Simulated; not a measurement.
Basis sets compared for Au(CO)(vinyl) (C₃H₃AuO). The state is a singlet with charge 0. Geometry B3LYP-D4/def2-SVP. The program on 4 threads of Arm Neoverse V1 on a shared host; times are rough, and most runs start from earlier orbitals.

```xyz
8

Au    0.997   -0.293   -0.492
C     2.931   -0.245   -0.960
O     4.034   -0.212   -1.221
C    -0.979   -0.346   -0.015
C    -1.610    0.501    0.814
H    -1.590   -1.136   -0.474
H    -1.099    1.324    1.326
H    -2.685    0.409    1.023
```

In the def2 sets Au takes a core potential; there is no spin–orbit coupling.

Binding counts from free atoms (Au doublet, C triplet, O triplet, H doublet) in the same basis, without a counterpoise term.

| level | functions | energy (Eh) | HOMO (eV) | LUMO (eV) | binding per atom (eV) | wall time |
| --- | --- | --- | --- | --- | --- | --- |
| PBE-D4/def2-SVP | 103 | -326.7451 | -6.13 | -2.93 | 4.56 | 0.9 s |
| PBE-D4/def2-TZVP | 182 | -326.9749 | -6.23 | -3.01 | 4.53 | 1.5 s |
| r2SCAN-D4/def2-TZVP | 182 | -327.1078 | -6.39 | -2.85 | 4.39 | 3.2 s |
| PBE0-D4/def2-SVP | 103 | -326.6950 | -7.11 | -2.07 | 4.39 | 1.1 s |
| PBE0-D4/def2-TZVP (with forces) | 182 | -326.9236 | -7.18 | -2.11 | 4.37 | 2.9 s |

(1) Estimate the rows for PBE-D4/def2-TZVPD, r2SCAN-D4/def2-TZVPD, PBE0-D4/def2-TZVPD.

Answers

(1) 
```tsv
level	functions	energy (Eh)	HOMO (eV)	LUMO (eV)	binding per atom (eV)	wall time
PBE-D4/def2-TZVPD	221	-326.9762	-6.27	-3.05	4.53	2.5 s
r2SCAN-D4/def2-TZVPD	221	-327.1088	-6.41	-2.89	4.39	4.2 s
PBE0-D4/def2-TZVPD	221	-326.9247	-7.21	-2.15	4.37	2.9 s
```
